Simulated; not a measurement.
Reaction (isomerisation): `CO[CH](C)[AlH2]` → `C[CH]([AlH2])CO`

Program: an electronic-structure code. Geometries: PBE0-D4/def2-TZVP. ΔE: electronic, gas phase. CCSD(T)/CBS adds triple-zeta CCSD(T) − MP2 to the extrapolated MP2 energy (def2 sets, frozen cores). DFT in def2-TZVPP. Each species was taken in one conformer, which may not be the lowest.

| level | ΔE (kJ/mol) |
| --- | --- |
| r2SCAN | -46.9 |
| SCS-MP2/def2-TZVPP | -53.1 |

(1) What does CCSD(T)/CBS give? (Best estimate.)

Largest T1 diagnostic among the species: 0.011.

Results:

(1) The calculation gave: -54.2 kJ/mol. The listed levels differ from it by 7.3, 1.1 kJ/mol.

In def2-TZVPP, CCSD(T) changes the Hartree–Fock value by −4.6 kJ/mol (the triples alone add +0.7 kJ/mol) and MP2 changes it by −10.1 kJ/mol. From PBE to PBE0 (25 % exact exchange), in def2-TZVPP and without D4, ΔE moves by −5.2 kJ/mol.

CCSD(T)/CBS has its own doubt, a few kJ/mol and more with outer-core shells, so smaller differences from it don't rank the levels.

Wall-clock times of runs on species here (14 atoms): PBE0-D4/def2-TZVPP single point (2 runs), 2 to 2.9 s each; CCSD(T)/def2-TZVPP single point (2 runs), 1.9 to 3.5 min each. They ran on 4 threads of Arm Neoverse V2 or Intel Xeon Platinum 8581C. The hosts were shared, so the times are rough. The program was a development build.
